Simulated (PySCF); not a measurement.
PySCF input for Al(Me)2(F) cation (C2H6AlF), SMILES [CH3][Al]([CH3])[F] (connectivity only; charge and spin as stated), charge +1, multiplicity 2, r2SCAN/def2-TZVP. The structure is a stationary point at PBE-D3(BJ)/def2-SVP. The spin state was assumed, not searched. The isomer is the one that the SMILES or the coordinates give; other isomers of the formula were not compared.

```python
import numpy as np
from pyscf import gto, scf, dft, lo
from pyscf.data import radii
from pyscf.prop.polarizability import uks as pol

mol = gto.M(
    atom='''
    Al    0.00000000   -0.00000000   -0.15037707
    C    -1.68155203    0.00001976    0.97362109
    H    -1.47458559    0.00905667    2.05738631
    H    -2.14625283   -0.93895827    0.60089824
    H    -2.15411201    0.92924027    0.58648053
    C     1.68155202   -0.00001976    0.97362111
    H     2.14625281    0.93895826    0.60089827
    H     2.15411199   -0.92924028    0.58648056
    H     1.47458555   -0.00905666    2.05738634
    F     0.00000001    0.00000000   -1.80200907
    ''',
    basis='def2-TZVP',
    charge=1,
    spin=1,
    max_memory=1600,
    verbose=4,
)
mf = dft.UKS(mol, xc='r2scan').density_fit(auxbasis='def2-universal-jkfit')
mf.grids.level = 4
mf.conv_tol = 1e-10
mf.max_cycle = 100
mf.kernel()
fine, coarse = mf.grids, dft.Grids(mol).set(level=1).build(with_non0tab=True)
for _ in range(3):  # follow internal instabilities
    mf.grids = coarse
    mo, _, stable, _ = mf.stability(return_status=True, nroots=4)
    mf.grids = fine
    if stable:
        break
    mf.kernel(mf.make_rdm1(mo, mf.mo_occ))
mf.analyze()

dm = mf.make_rdm1()
dma, dmb = (dm[0], dm[1]) if dm.ndim == 3 else (dm / 2, dm / 2)
S, Zs, sl = mol.intor('int1e_ovlp'), mol.atom_charges(), mol.aoslice_by_atom()[:, 2:]
def atom_sum(d, blocks=sl):
    return np.array([d[p0:p1].sum() for p0, p1 in blocks])
pop = {'Mulliken': (atom_sum(np.diag(dma @ S)), atom_sum(np.diag(dmb @ S)))}
for name, c in (('lowdin', lo.orth_ao(mol, 'lowdin', pre_orth_ao=None)), ('meta_lowdin', lo.orth_ao(mol, 'meta_lowdin'))):
    c = S @ c
    pop[name] = (atom_sum(np.diag(c.T @ dma @ c)), atom_sum(np.diag(c.T @ dmb @ c)))

for name, (a, b) in pop.items():
    print(name, 'charges', (Zs - a - b).round(4), 'spin', (a - b).round(4))
PS, RS = (dma + dmb) @ S, (dma - dmb) @ S
mayer = np.array([[(PS[a:b, c:d] * PS[c:d, a:b].T + RS[a:b, c:d] * RS[c:d, a:b].T).sum() for c, d in sl] for a, b in sl])
c = S @ lo.orth_ao(mol, 'lowdin', pre_orth_ao=None)
wa, wb = c.T @ dma @ c, c.T @ dmb @ c
wiberg = np.array([[2 * (wa[a:b, e:f]**2 + wb[a:b, e:f]**2).sum() for e, f in sl] for a, b in sl])
for i in range(mol.natm):
    for j in range(i):
        if max(mayer[i, j], wiberg[i, j]) > 0.1:
            print(f'bond order {mol.atom_symbol(j)}{j + 1}-{mol.atom_symbol(i)}{i + 1}: Mayer {mayer[i, j]:.3f}, Wiberg (Lowdin) {wiberg[i, j]:.3f}')
# multipoles about the centre of nuclear charge
Zn = np.array([gto.charge(mol.atom_pure_symbol(i)) for i in range(mol.natm)])
O = Zn @ mol.atom_coords() / Zn.sum()
R = mol.atom_coords() - O
with mol.with_common_orig(O):
    r, rr = mol.intor('int1e_r'), mol.intor('int1e_rr').reshape(3, 3, mol.nao, mol.nao)
dip = (Zs @ R - np.einsum('xij,ij->x', r, dma + dmb)) * 2.541746473
q2 = np.einsum('a,ax,ay->xy', Zs, R, R) - np.einsum('xyij,ij->xy', rr, dma + dmb)
quad = (1.5 * q2 - 0.5 * np.trace(q2) * np.eye(3)) * 1.3450342
print('dipole / D', dip.round(4), 'traceless quadrupole (Buckingham) / D A', quad.round(4))
# charges fitted to the electrostatic potential on shells of 1.4 to 2.0 van der Waals radii
rv = radii.VDW[Zn]
leb = dft.LebedevGrid.MakeAngularGrid(50)[:, :3]
pts = np.vstack([p for s in (1.4, 1.6, 1.8, 2.0) for i in range(mol.natm) for p in [mol.atom_coord(i) + s * rv[i] * leb]
                 for p in [p[(np.linalg.norm(p[:, None] - mol.atom_coords(), axis=2) >= s * rv - 1e-6).all(1)]]])
A = 1 / np.linalg.norm(pts[:, None] - mol.atom_coords(), axis=2)
V = A @ Zs - np.hstack([np.einsum('gij,ij->g', mol.intor('int1e_grids', grids=p), dma + dmb) for p in np.array_split(pts, 40)])
n = mol.natm
esp = np.linalg.solve(np.block([[A.T @ A, np.ones((n, 1))], [np.ones((1, n)), np.zeros((1, 1))]]), np.r_[A.T @ V, mol.charge])[:n]
print('ESP charges', esp.round(4))
p = pol.Polarizability(mf)
p.max_cycle_cphf = 60
try:
    alpha = p.polarizability()
except RuntimeError as err:
    print('polarisability failed:', err)
```

Program output:

```
PySCF version 2.14.0

[INPUT] verbose = 4
[INPUT] num. atoms = 10
[INPUT] num. electrons = 39
[INPUT] charge = 1
[INPUT] spin (= nelec alpha-beta = 2S) = 1
[INPUT] symmetry False subgroup None
[INPUT] Mole.unit = angstrom
[INPUT] Symbol           X                Y                Z      unit          X                Y                Z       unit  Magmom
[INPUT]  1 Al     0.000000000000   0.000000000000  -0.150377070000 AA    0.000000000000   0.000000000000  -0.284171477715 Bohr   0.0
[INPUT]  2 C     -1.681552030000   0.000019760000   0.973621090000 AA   -3.177672800906   0.000037340988   1.839877209201 Bohr   0.0
[INPUT]  3 H     -1.474585590000   0.009056670000   2.057386310000 AA   -2.786562912330   0.017114625901   3.887896658330 Bohr   0.0
[INPUT]  4 H     -2.146252830000  -0.938958270000   0.600898240000 AA   -4.055830042773  -1.774373972695   1.135533102333 Bohr   0.0
[INPUT]  5 H     -2.154112010000   0.929240270000   0.586480530000 AA   -4.070681740536   1.756009614217   1.108287579090 Bohr   0.0
[INPUT]  6 C      1.681552020000  -0.000019760000   0.973621110000 AA    3.177672782009  -0.000037340988   1.839877246995 Bohr   0.0
[INPUT]  7 H      2.146252810000   0.938958260000   0.600898270000 AA    4.055830004978   1.774373953798   1.135533159025 Bohr   0.0
[INPUT]  8 H      2.154111990000  -0.929240280000   0.586480560000 AA    4.070681702742  -1.756009633114   1.108287635782 Bohr   0.0
[INPUT]  9 H      1.474585550000  -0.009056660000   2.057386340000 AA    2.786562836741  -0.017114607003   3.887896715021 Bohr   0.0
[INPUT] 10 F      0.000000010000   0.000000000000  -1.802009070000 AA    0.000000018897   0.000000000000  -3.405303616282 Bohr   0.0

nuclear repulsion = 151.099428407642
number of shells = 70
number of NR pGTOs = 249
number of NR cGTOs = 166
basis = def2-TZVP
ecp = {}


[settings echo left out]
init E= -421.889461934875
  alpha nocc = 20  HOMO = -0.307464848731463  LUMO = -0.0748091679709379
  beta  nocc = 19  HOMO = -0.374588517328164  LUMO = -0.307464848731463

WARN: HOMO -0.307464848731463 >= LUMO -0.307464848731463

cycle= 1 E= -421.709950116267  delta_E= 0.18  |g|= 0.508  |ddm|= 1.63
  alpha nocc = 20  HOMO = -0.393534892880202  LUMO = -0.24000743051912
  beta  nocc = 19  HOMO = -0.407073177913128  LUMO = -0.386767938797308
  HOMO = -0.39353489288  LUMO = -0.386767938797  gap/eV = 0.18414
cycle= 2 E= -420.731628496413  delta_E= 0.978  |g|=  1.6  |ddm|= 1.08
  alpha nocc = 20  HOMO = -0.454003322938028  LUMO = -0.241058168804789
  beta  nocc = 19  HOMO = -0.50351828907492  LUMO = -0.408403149352253
  HOMO = -0.454003322938  LUMO = -0.408403149352  gap/eV = 1.24084
cycle= 3 E= -421.772647815297  delta_E= -1.04  |g|= 0.25  |ddm|= 0.849
  alpha nocc = 20  HOMO = -0.495747891397336  LUMO = -0.235287690639537
  beta  nocc = 19  HOMO = -0.522899815935806  LUMO = -0.440559742045444
  HOMO = -0.495747891397  LUMO = -0.440559742045  gap/eV = 1.50175
cycle= 4 E= -421.806575353546  delta_E= -0.0339  |g|= 0.0542  |ddm|= 0.215
  alpha nocc = 20  HOMO = -0.493530307127884  LUMO = -0.23387363153516
  beta  nocc = 19  HOMO = -0.515847881553812  LUMO = -0.430212281111331
  HOMO = -0.493530307128  LUMO = -0.430212281111  gap/eV = 1.72297
cycle= 5 E= -421.808125423188  delta_E= -0.00155  |g|= 0.0106  |ddm|= 0.0441
  alpha nocc = 20  HOMO = -0.496053228746661  LUMO = -0.236487081140326
  beta  nocc = 19  HOMO = -0.517102298118439  LUMO = -0.429779409740178
  HOMO = -0.496053228747  LUMO = -0.42977940974  gap/eV = 1.80340
cycle= 6 E= -421.808191429401  delta_E= -6.6e-05  |g|= 0.00561  |ddm|= 0.0162
  alpha nocc = 20  HOMO = -0.495293669037206  LUMO = -0.235740265928789
  beta  nocc = 19  HOMO = -0.515826660910845  LUMO = -0.42800105846846
  HOMO = -0.495293669037  LUMO = -0.428001058468  gap/eV = 1.83113
cycle= 7 E= -421.808209908562  delta_E= -1.85e-05  |g|= 0.00212  |ddm|= 0.00645
  alpha nocc = 20  HOMO = -0.495811159037394  LUMO = -0.236243431120756
  beta  nocc = 19  HOMO = -0.516067884506277  LUMO = -0.427976702805175
  HOMO = -0.495811159037  LUMO = -0.427976702805  gap/eV = 1.84587
cycle= 8 E= -421.808213112174  delta_E= -3.2e-06  |g|= 0.000472  |ddm|= 0.00298
  alpha nocc = 20  HOMO = -0.495842426601442  LUMO = -0.236292139891401
  beta  nocc = 19  HOMO = -0.516044307551569  LUMO = -0.427901573857646
  HOMO = -0.495842426601  LUMO = -0.427901573858  gap/eV = 1.84876
cycle= 9 E= -421.808213289659  delta_E= -1.77e-07  |g|= 0.000165  |ddm|= 0.000736
  alpha nocc = 20  HOMO = -0.495867049550082  LUMO = -0.23632944981272
  beta  nocc = 19  HOMO = -0.516068986330691  LUMO = -0.427902587135037
  HOMO = -0.49586704955  LUMO = -0.427902587135  gap/eV = 1.84941
cycle= 10 E= -421.808213311272  delta_E= -2.16e-08  |g|= 4.26e-05  |ddm|= 0.000232
  alpha nocc = 20  HOMO = -0.495864833535628  LUMO = -0.236327889207167
  beta  nocc = 19  HOMO = -0.516066543187544  LUMO = -0.427898902208639
  HOMO = -0.495864833536  LUMO = -0.427898902209  gap/eV = 1.84945
[...]
pop of  0 Al 4f-1      0.00040 | 0.00041
pop of  0 Al 4f+0      0.00031 | 0.00021
pop of  0 Al 4f+1      0.00067 | 0.00069
pop of  0 Al 4f+2      0.00026 | 0.00009
pop of  0 Al 4f+3      0.00009 | 0.00008
pop of  1 C 1s        0.99995 | 0.99996
pop of  1 C 2s        0.57639 | 0.54791
pop of  1 C 3s        0.00081 | 0.00079
pop of  1 C 4s        0.00153 | 0.00098
pop of  1 C 5s        0.00013 | 0.00005
pop of  1 C 2px       0.70259 | 0.30557
pop of  1 C 2py       0.57991 | 0.57374
pop of  1 C 2pz       0.60934 | 0.55373
pop of  1 C 3px       0.00102 | 0.00101
pop of  1 C 3py       0.00108 | 0.00103
pop of  1 C 3pz       0.00097 | 0.00103
pop of  1 C 4px       0.00071 | 0.00021
pop of  1 C 4py       0.00042 | 0.00035
pop of  1 C 4pz       0.00080 | 0.00036
pop of  1 C 3dxy      0.00006 | 0.00009
pop of  1 C 3dyz      0.00127 | 0.00106
pop of  1 C 3dz^2     0.00027 | 0.00034
pop of  1 C 3dxz      0.00148 | 0.00041
pop of  1 C 3dx2-y2    0.00081 | 0.00069
pop of  1 C 4dxy      0.00026 | 0.00028
pop of  1 C 4dyz      0.00003 | 0.00002
pop of  1 C 4dz^2     0.00023 | 0.00021
pop of  1 C 4dxz      0.00019 | 0.00015
pop of  1 C 4dx2-y2    0.00003 | 0.00006
pop of  1 C 4f-3      0.00000 | 0.00003
pop of  1 C 4f-2      0.00000 | 0.00002
pop of  1 C 4f-1      0.00000 | 0.00000
pop of  1 C 4f+0      0.00059 | 0.00046
pop of  1 C 4f+1      0.00013 | 0.00010
pop of  1 C 4f+2      0.00004 | 0.00004
pop of  1 C 4f+3      0.00036 | 0.00031
pop of  2 H 1s        0.39315 | 0.40679
pop of  2 H 2s        0.00275 | 0.00293
pop of  2 H 3s        0.00155 | 0.00149
pop of  2 H 2px       0.00007 | 0.00006
pop of  2 H 2py       0.00000 | 0.00000
pop of  2 H 2pz       0.00036 | 0.00041
pop of  3 H 1s        0.39715 | 0.39297
pop of  3 H 2s        0.00274 | 0.00284
pop of  3 H 3s        0.00143 | 0.00135
pop of  3 H 2px       0.00020 | 0.00026
pop of  3 H 2py       0.00031 | 0.00026
pop of  3 H 2pz       0.00006 | 0.00004
pop of  4 H 1s        0.39722 | 0.39276
pop of  4 H 2s        0.00274 | 0.00284
pop of  4 H 3s        0.00143 | 0.00135
pop of  4 H 2px       0.00020 | 0.00026
pop of  4 H 2py       0.00031 | 0.00025
pop of  4 H 2pz       0.00006 | 0.00004
pop of  5 C 1s        0.99995 | 0.99996
pop of  5 C 2s        0.57639 | 0.54791
pop of  5 C 3s        0.00081 | 0.00079
pop of  5 C 4s        0.00153 | 0.00098
pop of  5 C 5s        0.00013 | 0.00005
pop of  5 C 2px       0.70259 | 0.30554
pop of  5 C 2py       0.57991 | 0.57374
pop of  5 C 2pz       0.60934 | 0.55372
pop of  5 C 3px       0.00102 | 0.00101
pop of  5 C 3py       0.00108 | 0.00103
pop of  5 C 3pz       0.00097 | 0.00103
pop of  5 C 4px       0.00071 | 0.00021
pop of  5 C 4py       0.00042 | 0.00035
pop of  5 C 4pz       0.00080 | 0.00036
pop of  5 C 3dxy      0.00006 | 0.00009
pop of  5 C 3dyz      0.00127 | 0.00106
pop of  5 C 3dz^2     0.00027 | 0.00034
pop of  5 C 3dxz      0.00148 | 0.00041
pop of  5 C 3dx2-y2    0.00081 | 0.00069
pop of  5 C 4dxy      0.00026 | 0.00028
pop of  5 C 4dyz      0.00003 | 0.00002
pop of  5 C 4dz^2     0.00023 | 0.00021
pop of  5 C 4dxz      0.00019 | 0.00015
pop of  5 C 4dx2-y2    0.00003 | 0.00006
pop of  5 C 4f-3      0.00000 | 0.00003
pop of  5 C 4f-2      0.00000 | 0.00002
pop of  5 C 4f-1      0.00000 | 0.00000
pop of  5 C 4f+0      0.00059 | 0.00046
pop of  5 C 4f+1      0.00013 | 0.00010
pop of  5 C 4f+2      0.00004 | 0.00004
pop of  5 C 4f+3      0.00036 | 0.00031
pop of  6 H 1s        0.39715 | 0.39297
pop of  6 H 2s        0.00274 | 0.00284
pop of  6 H 3s        0.00143 | 0.00135
pop of  6 H 2px       0.00020 | 0.00026
pop of  6 H 2py       0.00031 | 0.00026
pop of  6 H 2pz       0.00006 | 0.00004
pop of  7 H 1s        0.39722 | 0.39276
pop of  7 H 2s        0.00274 | 0.00284
pop of  7 H 3s        0.00143 | 0.00135
pop of  7 H 2px       0.00020 | 0.00026
pop of  7 H 2py       0.00031 | 0.00025
pop of  7 H 2pz       0.00006 | 0.00004
pop of  8 H 1s        0.39315 | 0.40680
pop of  8 H 2s        0.00275 | 0.00293
pop of  8 H 3s        0.00155 | 0.00149
pop of  8 H 2px       0.00007 | 0.00006
pop of  8 H 2py       0.00000 | 0.00000
pop of  8 H 2pz       0.00036 | 0.00041
pop of  9 F 1s        0.99998 | 0.99998
pop of  9 F 2s        0.91912 | 0.91894
pop of  9 F 3s        0.00026 | 0.00024
pop of  9 F 4s        0.00009 | 0.00010
pop of  9 F 5s        0.00001 | 0.00001
pop of  9 F 2px       0.95523 | 0.93467
pop of  9 F 2py       0.94426 | 0.94340
pop of  9 F 2pz       0.91761 | 0.92199
pop of  9 F 3px       0.00091 | 0.00004
pop of  9 F 3py       0.00020 | 0.00021
pop of  9 F 3pz       0.00014 | 0.00019
pop of  9 F 4px       0.00016 | 0.00016
pop of  9 F 4py       0.00012 | 0.00012
pop of  9 F 4pz       0.00053 | 0.00052
pop of  9 F 3dxy      0.00000 | 0.00000
pop of  9 F 3dyz      0.00102 | 0.00102
pop of  9 F 3dz^2     0.00213 | 0.00215
pop of  9 F 3dxz      0.00092 | 0.00090
pop of  9 F 3dx2-y2    0.00000 | 0.00000
pop of  9 F 4dxy      0.00000 | 0.00000
pop of  9 F 4dyz      0.00018 | 0.00017
pop of  9 F 4dz^2     0.00042 | 0.00042
pop of  9 F 4dxz      0.00016 | 0.00014
pop of  9 F 4dx2-y2    0.00000 | 0.00000
pop of  9 F 4f-3      0.00000 | 0.00000
pop of  9 F 4f-2      0.00000 | 0.00000
pop of  9 F 4f-1      0.00002 | 0.00002
pop of  9 F 4f+0      0.00005 | 0.00005
pop of  9 F 4f+1      0.00002 | 0.00002
pop of  9 F 4f+2      0.00000 | 0.00000
pop of  9 F 4f+3      0.00000 | 0.00000
In total            20.00000 | 19.00000
 [note: PySCF takes these on meta-Lowdin orbitals]
 ** Mulliken atomic charges   ( Nelec_alpha | Nelec_beta ) **
charge of  0Al =      1.23102  (     5.89017      5.87881 )
charge of  1C =     -0.47237  (     3.48141      2.99096 )
charge of  2H =      0.19043  (     0.39788      0.41169 )
charge of  3H =      0.20038  (     0.40190      0.39772 )
charge of  4H =      0.20052  (     0.40197      0.39751 )
charge of  5C =     -0.47232  (     3.48140      2.99093 )
charge of  6H =      0.20038  (     0.40190      0.39772 )
charge of  7H =      0.20052  (     0.40197      0.39751 )
charge of  8H =      0.19043  (     0.39788      0.41169 )
charge of  9F =     -0.46899  (     4.74353      4.72546 )

WARN: System has nonzero charge 1; the dipole moment is origin-dependent.
Location of origin: [0. 0. 0.]

Dipole moment(X, Y, Z, Debye):  0.00031, -0.00000,  4.15865
Mulliken charges [ 0.7973 -0.3908  0.1967  0.2107  0.2108 -0.3908  0.2107  0.2108  0.1967
 -0.252 ] spin [ 0.0938  0.4538 -0.0158  0.0042  0.0044  0.4538  0.0042  0.0044 -0.0158
  0.013 ]
lowdin charges [ 0.3464 -0.2285  0.1657  0.1864  0.1865 -0.2284  0.1864  0.1865  0.1657
  0.0334] spin [ 0.1354  0.4032 -0.002   0.0123  0.0125  0.4032  0.0123  0.0125 -0.002
  0.0127]
meta_lowdin charges [ 1.231  -0.4724  0.1904  0.2004  0.2005 -0.4723  0.2004  0.2005  0.1904
 -0.469 ] spin [ 0.0114  0.4904 -0.0138  0.0042  0.0045  0.4905  0.0042  0.0045 -0.0138
  0.0181]
bond order Al1-C2: Mayer 0.843, Wiberg (Lowdin) 1.008
bond order C2-H3: Mayer 0.920, Wiberg (Lowdin) 0.889
bond order Al1-H4: Mayer 0.046, Wiberg (Lowdin) 0.129
bond order C2-H4: Mayer 0.887, Wiberg (Lowdin) 0.849
bond order Al1-H5: Mayer 0.046, Wiberg (Lowdin) 0.129
bond order C2-H5: Mayer 0.887, Wiberg (Lowdin) 0.849
bond order Al1-C6: Mayer 0.843, Wiberg (Lowdin) 1.008
bond order C2-C6: Mayer 0.144, Wiberg (Lowdin) 0.251
bond order Al1-H7: Mayer 0.046, Wiberg (Lowdin) 0.129
bond order C6-H7: Mayer 0.887, Wiberg (Lowdin) 0.849
bond order Al1-H8: Mayer 0.046, Wiberg (Lowdin) 0.129
bond order C6-H8: Mayer 0.887, Wiberg (Lowdin) 0.849
bond order C6-H9: Mayer 0.920, Wiberg (Lowdin) 0.889
bond order Al1-F10: Mayer 1.233, Wiberg (Lowdin) 1.754
dipole / D [ 3.0000e-04 -0.0000e+00  4.1587e+00] traceless quadrupole (Buckingham) / D A [[ 9.6253e+00 -1.0000e-03  4.0000e-04]
 [-1.0000e-03 -1.8063e+00  0.0000e+00]
 [ 4.0000e-04  0.0000e+00 -7.8190e+00]]
ESP charges [ 1.0249 -0.6641  0.2474  0.2859  0.2861 -0.6641  0.2859  0.2861  0.2474
 -0.3354]
Isotropic polarizability 59.092247183
Polarizability anisotropy 56.1915995561
```

The calculation finished and met its thresholds.

Cost: around 14 core-minutes (rough).
